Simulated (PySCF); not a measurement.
# Electron correlation in Bh(67+) (bohrium, charge +67)

[Kr] 4d4, high-spin 5D determinant. Computed with PySCF 2.14 in an even-tempered Gaussian basis (17 s from 12 bohr⁻², ratio 2.5; 14 p from 15 bohr⁻², ratio 2.5; 8 d from 15 bohr⁻², ratio 2.5; 4 f from 64 bohr⁻², ratio 2.7; 3 g from 97 bohr⁻², ratio 2.7), with scalar relativity by spin-free X2C-1e. Frozen: [Ar] 3d10; 12 electrons correlated; the 32 highest virtual orbitals of each spin left out.

```
  level  correlation energy (mhartree)
   CCSD                        -287.11
    (T)                          -0.39
CCSD(T)                        -287.50
```

Diagnostics: T1 = 0.00017, D1 = 0.0004, largest double amplitude 0.014.

Problem. Is a single reference adequate?

Solution. Yes, within this model without spin-orbit coupling: T1 lies below 0.03 and no double amplitude reaches 0.07.

At this charge the one-electron X2C treatment keeps the bare 1/r₁₂, with no two-electron picture change or Breit term. The effect here is smaller than on the frozen 1s shell; and a scalar Hamiltonian misses the large spin-orbit splitting of the p shells, which matters for ns² → np² pairs.

Spin-orbit coupling is strong in this species, so the high-spin LS determinant is a model state.

The PySCF run behind this took 2.8 min on one thread of Arm Neoverse V1. The host was shared with other jobs, which can slow a run. Work shared with other runs, such as the integrals, isn't counted.
